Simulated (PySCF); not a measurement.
## Distorted geometries of [Dy(H2CO)2]3+

[Dy(H2CO)2]3+ (singlet in the valence; each metal's 4f electrons, 9 of them, lie in its core potential, out of spins and levels). PySCF 2.14.0, RKS PBE, Dy lcecp-1-SVP with ECP55, O def2-SVP, C def2-SVP, H def2-SVP; non-relativistic Hamiltonian with scalar-relativistic core potentials where named; density fitting; no spin-orbit coupling. Relaxed geometry:

```xyz
9

Dy    0.0000    0.0000    0.0000
O     0.0000    0.0000    2.1707
C     0.0000    0.0000    3.4336
H     0.6902   -0.6869    3.9876
H    -0.6902    0.6869    3.9876
O     0.0000    0.0000   -2.1707
C     0.0000    0.0000   -3.4336
H     0.6902    0.6869   -3.9876
H    -0.6902   -0.6869   -3.9876
```

Question: Order these distorted geometries by energy above the relaxed one, lowest first.
A.
```xyz
9

Dy    0.0202   -0.1143    0.0075
O    -0.0077    0.0585    2.1021
C     0.0389   -0.0179    3.4420
H     0.7006   -0.6161    4.0346
H    -0.7507    0.7200    4.0774
O     0.0493   -0.0181   -2.2529
C     0.0145    0.0969   -3.4537
H     0.6331    0.6136   -3.9787
H    -0.6983   -0.7225   -3.9782
```
B.
```xyz
9

Dy    0.0257   -0.0466    0.0224
O    -0.0306   -0.0161    2.1100
C     0.0059    0.0431    3.4350
H     0.6608   -0.7202    4.0555
H    -0.6404    0.6980    4.0113
O    -0.0152    0.0175   -2.1596
C     0.0267    0.0001   -3.4523
H     0.6295    0.6737   -4.0519
H    -0.6625   -0.6497   -3.9703
```
C.
```xyz
9

Dy    0.2219    0.1753    0.0771
O    -0.2324   -0.0060    2.3299
C    -0.0063   -0.0758    3.3791
H     0.7034   -0.9293    3.7481
H    -0.4602    0.6638    4.0843
O     0.0996    0.0973   -2.2116
C    -0.1619    0.1195   -3.2435
H     0.6281    0.7261   -4.1511
H    -0.7923   -0.7708   -4.0124
```

Answer: B (0.38 eV), A (1.41 eV), C (4.99 eV).

Question: Which forces (eV/Å) act in the one that lies 4.99 eV up?

Answer: 
```
Dy   -0.45  -0.09   0.20
O    -3.54   1.53 -22.35
C     4.62  -2.36  20.60
H    -0.66   0.87   0.40
H     0.06  -0.02   0.79
O     4.12   0.02  22.18
C    -2.64  -1.44 -26.30
H    -2.07  -0.64   2.14
H     0.54   2.12   2.33
```
Forces carry noise of the integration grid, about 0.01 to 0.03 eV/Å.

A frequency check found unstable modes (2, the lowest at -36 cm⁻¹), so the relaxed geometry is a saddle point, or these are noise. An lcecp potential fixes the number of 4f electrons, so in runs with it no electron can move into or out of that shell.

Cost: 4 timed runs behind this (inputs of 9 atoms) took 14 s to 3 min of wall time each, on 2 threads of AMD EPYC 7571. The hosts were shared, so the times are rough.
